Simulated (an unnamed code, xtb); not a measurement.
One start, two levels: F3H5Si3 (intended: SMILES F[SiH2][SiH](F)[SiH2]F), flat 2D drawing with 0.05 A of noise.

```xyz
11

F      0.1665    -2.8027     2.5656
Si     0.1555    -1.3602     1.2557
Si     0.0685     0.0438     0.0775
F     -1.7476     0.2569     0.4733
Si    -0.0250     1.4456    -1.3060
F     -0.1935     2.8318    -2.6570
H     -1.2037    -1.1735     1.7285
H      1.4778    -1.7588     0.8012
H      1.4237    -0.1912    -0.3618
H      1.3746     1.1123    -1.6993
H     -1.4967     1.5961    -0.8776
```
Charge 0, spin multiplicity 1.

With GFN2-xTB in xtb 6.7.1 the first stationary point (very flat minimum (lowest mode 18 cm⁻¹; its symmetry is not resolved)) lies 338.2 kcal/mol below the start; the intended bonds are there.

### Question
What does PBE0/def2-TZVP, restricted as run in the unnamed code give from the same start?

### Answer
The same connectivity: the first stationary point (minimum) lies 364.6 kcal/mol below the start; the intended bonds are there; point group Cs.
Distances (Å): F1–Si2 1.603, Si2–Si3 2.352, Si2–H7 1.485, Si2–H8 1.487, Si3–F4 1.611, Si3–Si5 2.352, Si3–H9 1.494, Si5–F6 1.603, Si5–H10 1.487, Si5–H11 1.485; angles (°): F1–Si2–Si3 111.0, F1–Si2–H7 108.0, F1–Si2–H8 108.2, Si3–Si2–H7 111.5, Si3–Si2–H8 108.5, H7–Si2–H8 109.7, Si2–Si3–F4 110.4, Si2–Si3–Si5 114.7, Si2–Si3–H9 106.6, F4–Si3–Si5 110.4, F4–Si3–H9 107.8, Si5–Si3–H9 106.6, Si3–Si5–F6 111.0, Si3–Si5–H10 108.5 (the first ones only).  Bonds are judged by distance (1.2 times the sum of covalent radii, 1.32 for bridging hydrogen, 1.5 where pieces are held stiffly; atoms across a flat four-ring of two O, N, S or halogen bridges, and doubly bridged s-block atoms, are not joined).
